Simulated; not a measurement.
Results of a calculation; reference values are marked as such.
The rutherfordium ion Rf4+, 100 electrons, occupied as [Rn] 5f14. Level of theory: scalar-relativistic Kohn-Sham, PBE, spin-polarised, spherical densities, finite nucleus; Fermi nuclear charge, rms radius 5.95 fm (estimated from 0.836 A^(1/3) + 0.57 fm) (a radial shooting solver on a logarithmic mesh with Libxc functionals).

Local quantities along the radius. ELF = 1/(1 + alpha^2) is the electron localisation function; alpha = (tau - tau_W)/tau_unif compares the Pauli kinetic energy density with that of the uniform gas (summed over spins); s = |grad rho|/(2 (3 pi^2)^(1/3) rho^(4/3)) is the reduced gradient; r v_xc is r times the local exchange-correlation potential of spin up (hartree bohr); 4 pi r^2 rho is in e/bohr. tau is taken from the large components.

r (bohr)    ELF    alpha       s   r v_xc  4 pi r^2 rho
0.001427  0.999  0.02498  0.8308  -0.2312         63.33
0.001661  0.999  0.02860  0.7914  -0.2494         73.53
0.001934  0.999  0.03324  0.7595  -0.2693         84.63
0.002269  0.998  0.03963  0.7336  -0.2920         97.09
0.002642  0.998  0.04776  0.7162  -0.3150         109.3
0.003075  0.997  0.05879  0.7057  -0.3391         121.5
0.003609  0.994  0.07509  0.7018  -0.3652         133.6
0.004201  0.991  0.09738  0.7050  -0.3900         143.6
0.004891  0.983   0.1300  0.7144  -0.4143         151.4
0.005694  0.969   0.1790  0.7293  -0.4371         156.3
0.006682  0.937   0.2589  0.7487  -0.4587         157.6
0.007779  0.875   0.3773  0.7660  -0.4764         155.2
0.009056  0.764   0.5565  0.7734  -0.4909         149.9
0.01054   0.604   0.8093  0.7569  -0.5028         143.1
0.01237   0.441    1.125  0.6949  -0.5136         137.1
0.0144    0.350    1.362  0.5866  -0.5258         135.2
0.01677   0.341    1.390  0.4532  -0.5516         139.8
0.01952   0.411    1.197  0.3423  -0.6037         152.2
0.02291   0.546   0.9127  0.2870  -0.6809         171.9
0.02667   0.670   0.7024  0.2922  -0.7576         192.5
0.03104   0.740   0.5927  0.3351  -0.8231         208.1
0.03643   0.742   0.5898  0.3998  -0.8707         212.2
0.04241   0.664   0.7118  0.4577  -0.8914         202.4
0.04937   0.510   0.9799  0.4758  -0.8916         184.8
0.05748   0.374    1.295  0.4095  -0.8892         170.4
0.06745   0.364    1.321  0.2732  -0.9330         170.6
0.07853   0.491    1.018  0.1976   -1.046         186.5
0.09142   0.642   0.7471  0.2225   -1.167         205.0
0.1064    0.699   0.6566  0.3077   -1.239         207.7
0.1249    0.616   0.7896  0.4056   -1.240         185.3
0.1454    0.423    1.169  0.4221   -1.190         154.3
0.1693    0.327    1.434  0.2886   -1.173         137.7
0.1986    0.459    1.085  0.1614   -1.317         145.4
0.2312    0.648   0.7363  0.1987   -1.470         158.3
0.2692    0.710   0.6395  0.3215   -1.531         150.8
0.3134    0.621   0.7812  0.4664   -1.465         118.7
0.3678    0.386    1.261  0.5350   -1.312         80.65
0.4281    0.292    1.557  0.3750   -1.226         61.46
0.4984    0.456    1.093  0.2240   -1.348         58.99
0.5802    0.624   0.7759  0.2591   -1.462         59.43
0.6809    0.625   0.7748  0.3620   -1.486         52.99
0.7927    0.543   0.9183  0.4417   -1.435         42.04
0.9228    0.476    1.049  0.4823   -1.369         31.53
1.074     0.477    1.047  0.5144   -1.318         23.38
1.261     0.518   0.9640  0.5999   -1.260         16.54
1.468     0.530   0.9425  0.7687   -1.165         10.89
1.709     0.470    1.062   1.060   -1.011         6.246
2.005     0.321    1.453   1.581  -0.8004         2.871
2.334     0.152    2.359   2.457  -0.6396         1.111
2.717     0.044    4.646   4.116  -0.5521        0.3394
3.163     0.008    11.39   7.577  -0.4298       0.07842
3.712     0.001    38.56   16.16  -0.2619       0.01173
4.322     0.000    165.0   37.52  -0.1354      0.001308

On this mesh the ELF has minima near r = 0.017, 0.067, 0.17, 0.43, 0.92 bohr, which separate the shells, and maxima near 0.036 (0.74), 0.11 (0.70), 0.27 (0.71), 0.68 (0.62), 1.5 (0.53).

The calculation behind this took 0.35 s (wall time) on one thread of AMD EPYC 7R43. The host was shared, so the time is rough.
